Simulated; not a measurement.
The numbers below are computed, except where a source is named.
Species: the berkelium ion Bk90+. Configuration: [He] 2s2 2p3.

Code: a radial shooting solver on a logarithmic mesh with Libxc functionals. Model: scalar-relativistic Kohn-Sham, PBE, spin-unpolarised, spherical densities, point nucleus.

Energy parts (hartree):
| part | energy |
|---|---|
| total | -17186.2833 |
| kinetic | 22897.2658 |
| electron-nucleus | -40574.6734 |
| Hartree | 638.0419 |
| exchange-correlation | -146.9176 |

Orbitals (lengths in bohr, moments of r in powers of bohr; r(max) is where P^2 peaks; r(90%) holds 90 % of the orbital's charge):
\begin{tabular}{lrrrrr}
orbital & occ. & eigenvalue (hartree) & r(max) & <1/r> & r(90%) \\ \hline
1s & 2 & -5284.183 & 0.007326 & 136.4 & 0.0234 \\
2s & 2 & -1306.701 & 0.04373 & 32.93 & 0.0805 \\
2p & 3 & -1135.864 & 0.03774 & 26.57 & 0.0789 \\
3s & 0 & -544.5124 & 0.1178 & 13.26 & 0.181 \\
3p & 0 & -494.6859 & 0.1192 & 11.45 & 0.186 \\
\end{tabular}

The highest occupied level is 2p at -30908 eV. Summed over all electrons, <r^2> = 0.01537 bohr^2, which gives a Langevin (diamagnetic) susceptibility term of -0.0122 x 10^-6 cm^3/mol.

The calculation behind this took 0.05 s (wall time) on one thread (processor not recorded).
